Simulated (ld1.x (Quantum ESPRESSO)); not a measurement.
# Cl (Z = 17): PAW pseudisation with PBE, scalar-relativistic reference atom.

ld1.x (Quantum ESPRESSO) 7.5 input, shortened:

```
&input
   title='Cl', zed=17., rel=1, dft='PBE', iswitch=3,
   config='[Ne] 3s2 3p4.5'
 /
 &inputp
   pseudotype=3, lpaw=.true., tm=.true., lloc=-2, rcloc=0.95,
   nlcc=.true., new_core_ps=.true., rcore=1.20,
   which_augfun='PSQ', rmatch_augfun_nc=.true.
 /
4
3S  1  0   2.00   0.00  0.95  1.15  0.0
3S  1  0   0.00   0.85  0.95  1.15  0.0
3P  2  1   4.50   0.00  1.10  1.20  0.0
3P  2  1   0.00   0.40  1.10  1.20  0.0
 &test
   configts(1)='3s2 3p4.5'
 /
```

Calculated quality:

```json
{
 "Cutoffs needed": "30 Ry and 60 Ry (the cutoffs (Ry, on a coarse ladder) from which the occupation-weighted sum of valence levels, in a spherical-Bessel basis at the reference potential, stays within 10 and 1 mRy of its value at 400 Ry)",
 "Ghost test": "no extra level below or beside the all-electron valence levels (s, p, d, f tested) (spherical-Bessel basis up to 400 Ry, 20 bohr box)",
 "Largest excitation error": "-77 meV (all-electron minus pseudo) for 3s2 3p1, out of 7 test configurations",
 "Lowest eigenvalue of the overlap operator": "0.53 (s channel)",
 "Density cutoff estimated by the generator": "233 Ry"
}
```

Generation and tests took about 0.98 s on one core of a shared server CPU.
